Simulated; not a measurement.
The gradient vanishes at this geometry of InH(OH)2 (point group Cs).

```xyz
6

In    -0.4928     0.0000     0.3746
H     -1.5343     0.0000     1.7249
O     -1.0928     0.0000    -1.5344
H     -0.3065     0.0000    -2.1086
O      1.5205     0.0000     0.3256
H      1.9059     0.0000     1.2181
```
Charge 0, spin multiplicity 1.

Q: Is this stationary point a minimum or a saddle point for PBE/def2-TZVP with def2 ECPs, restricted? Give the evidence from the Hessian.

A: Minimum. Modes (cm⁻¹): 129, 294, 334, 384, 419, 561 (the lowest ones).
